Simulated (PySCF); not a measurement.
Substituent effects on chemical shifts

Parent skeleton `[CH:1]#[C:2][C:3](=[O:4])[NH:5][CH3:6]`; one hydrogen on atom 5 is replaced by X. Hydrogens on one atom are averaged.

Theoretical values (PySCF 2.14.0 with density-fitted response routines): shielding tensors at PBE0/pcSseg-1 (GIAO), GFN2-xTB structure. Averaged over atoms made equivalent by symmetry, fast rotation or ring inversion, non-relativistic, isolated molecule, a single conformation.

Scale: 13C (186.93 ppm) and 1H (31.72 ppm) against TMS; 17O (336.08 ppm) against H2O; 15N (267.73 ppm) against NH3 (reference shieldings calculated alike).

Parent (X = H): C1 79.4, C2 82.3, C3 153.4, O4 416.0, N5 131.4, C6 26.0, H(C1) 2.08, H(C6) 3.15 ppm. Effects are Δδ = δ(X) − δ(H), positive for deshielding.

(1) Give Δδ (ppm) for X = nPr, C2H5, cPr.

(2) Which position responds most, and to which substituents?

Answers

(1) 
```tsv
X	SMILES	C1	C2	C3	O4	N5	C6	H(C1)	H(C6)
nPr	C#CC(=O)N(C)CCC	+6.8	-1.5	+2.2	+14.8	+9.1	+5.2	+0.40	+0.00
C2H5	C#CC(=O)N(C)CC	+7.2	-1.7	+2.1	+15.8	+9.2	+4.5	+0.42	+0.00
cPr	C#CC(=O)N(C)C1CC1	+9.8	+0.0	+4.6	+22.4	+8.9	+6.0	+0.58	-0.08
```

(2) O4: from +14.8 ppm with nPr to +22.4 ppm with cPr.

Unscaled 17O shifts of doubly bonded oxygen tend to come out too high, by tens of ppm or more. Experimental scales use liquid or dissolved standards, which lie at an offset from isolated H2O (liquid H2O: subtract about 36 ppm) and NH3 (liquid NH3: subtract about 20 ppm).

Timing: 4 timed runs behind this (PBE0/pcSseg-1 NMR shielding; inputs of 11 to 20 atoms) took 12 to 51 s of wall time each, on one thread (processor not recorded).
